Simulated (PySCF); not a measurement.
**Basis and Hamiltonian dependence of the ionisation energy of At²⁺**

At²⁺ [Xe] 4f14 5d10 6s2 6p3 (4S) → At³⁺ [Xe] 4f14 5d10 6s2 6p2 (3P). All values are computed (PySCF 2.14, energy differences of UHF-based or UKS calculations, no spin-orbit coupling). Values in eV.

| basis | Hamiltonian | functions | UHF | PBE | PBE0 | MP2 (valence) | CCSD(T) (valence) | CCSD(T) (valence and next inner shell) |
| --- | --- | --- | --- | --- | --- | --- | --- | --- |
| def2-SVP with the def2 core potential (60 electrons) | ECP | 26 | 28.191 | n/a | n/a | 28.411 | 28.408 | n/a |
| aug-cc-pVDZ-PP with ECP60MDF | ECP | 32 | 28.206 | 28.619 | 28.728 | 28.441 | 28.436 | n/a |
| aug-cc-pVTZ-PP with ECP60MDF | ECP | 55 | 28.233 | 28.626 | 28.743 | 28.591 | 28.616 | n/a |
| def2-TZVPPD with the def2 core potential (60 electrons) | ECP | 59 | 28.239 | 28.626 | 28.743 | 28.600 | 28.625 | 28.733 |
| aug-cc-pVTZ-PP with one added diffuse shell each of d, f type with ECP60MDF | ECP | 67 | 28.232 | 28.626 | 28.743 | 28.591 | 28.616 | n/a |
| x2c-TZVPPall | spin-free X2C | 83 | 28.268 | 28.661 | 28.780 | 28.621 | 28.647 | 28.752 |
| aug-cc-pVTZ-DK3 | spin-free X2C | 84 | 28.258 | 28.630 | 28.755 | 28.618 | 28.643 | n/a |
| def2-QZVPPD with the def2 core potential (60 electrons) | ECP | 91 | 28.228 | 28.617 | 28.735 | 28.633 | 28.660 | n/a |
| aug-cc-pVQZ-PP with ECP60MDF | ECP | 92 | 28.231 | 28.620 | 28.738 | 28.637 | 28.663 | n/a |
| ANO-RCC-VTZP | spin-free X2C | 93 | 28.266 | 28.646 | 28.770 | 28.647 | 28.677 | 28.847 |
| aug-cc-pwCVTZ-PP with ECP60MDF | ECP | 96 | 28.219 | 28.611 | 28.728 | 28.600 | 28.628 | n/a |
| aug-cc-pVQZ-DK3 | spin-free X2C | 118 | 28.241 | n/a | n/a | 28.639 | 28.666 | n/a |
| aug-cc-pwCVTZ-DK3 | spin-free X2C | 125 | 28.230 | 28.615 | 28.735 | 28.607 | 28.635 | n/a |
| x2c-QZVPPall | spin-free X2C | 142 | 28.240 | 28.623 | 28.744 | 28.637 | n/a | n/a |

Extrapolation of CCSD(T) (valence) from aug-cc-pVTZ-PP with ECP60MDF and aug-cc-pVQZ-PP with ECP60MDF: the correlation parts are 0.383 and 0.432 eV; with the X⁻³ form and unrounded values, (4³ × 0.432 − 3³ × 0.383)/(4³ − 3³) = 0.468 eV, and adding the Hartree-Fock value 28.231 eV of the larger basis gives 28.699 eV.

Extrapolation of CCSD(T) (valence) from aug-cc-pVTZ-DK3 and aug-cc-pVQZ-DK3: the correlation parts are 0.384 and 0.425 eV; with the X⁻³ form and unrounded values, (4³ × 0.425 − 3³ × 0.384)/(4³ − 3³) = 0.455 eV, and adding the Hartree-Fock value 28.241 eV of the larger basis gives 28.697 eV.

Frozen in the all-electron rows: valence and next inner shell: [Kr] 4d10 4f14; valence: [Xe] 4f14 5d10; with a core potential, the same shells as far as they lie outside it.

Spin-orbit coupling is strong in these open shells (close to jj coupling), so the scalar numbers refer to model states.

Between the lowest levels the reference is 26.58 ± 0.05 eV (semi-empirical (NIST evaluation); NIST Atomic Spectra Database, ionization energies); it includes spin-orbit coupling, which these numbers lack.
